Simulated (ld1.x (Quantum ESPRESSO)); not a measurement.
**Pseudopotential generation for tungsten (W): TM, PBE, scalar-relativistic.**

| Item | Value |
| --- | --- |
| Element | tungsten (W) |
| Generator | ld1.x (Quantum ESPRESSO) 7.5 |
| Type | norm-conserving Troullier–Martins (Kleinman–Bylander form) |
| Functional | PBE |
| Relativity | scalar-relativistic |
| Frozen core | [Kr] 4d10 4f14 |
| Valence charge | 14 |
| Reference configuration | 5s2 5p6 5d4 6s2 6p0 |
| Partial waves | 5s (bound): rc 1.30 bohr; 5p (bound): rc 1.25 bohr; 5d (bound): rc 1.80 bohr |
| Local potential | all-electron potential smoothed inside 1.45 bohr (lloc = -1) |
| Core correction | none |

Occupied shells without a wave of their own: 6s. They enter only through the test configuration that unscreens the potential.

What the tests gave:

```
Cutoffs needed           : 110 Ry and 180 Ry (the cutoffs (Ry, on a coarse ladder) from which the occupation-weighted sum of valence levels, in a spherical-Bessel basis at the reference potential, stays within 10 and 1 mRy of its value at 400 Ry)
Ghost test               : no extra level below or beside the all-electron valence levels (s, p, d, f tested) (spherical-Bessel basis up to 400 Ry, 20 bohr box)
Largest excitation error : -620 meV (all-electron minus pseudo) for 5s2 5p6 5d3 6s0 6p0, out of 7 test configurations
```

Generation and tests took about 1.7 s on one core of a shared server CPU.
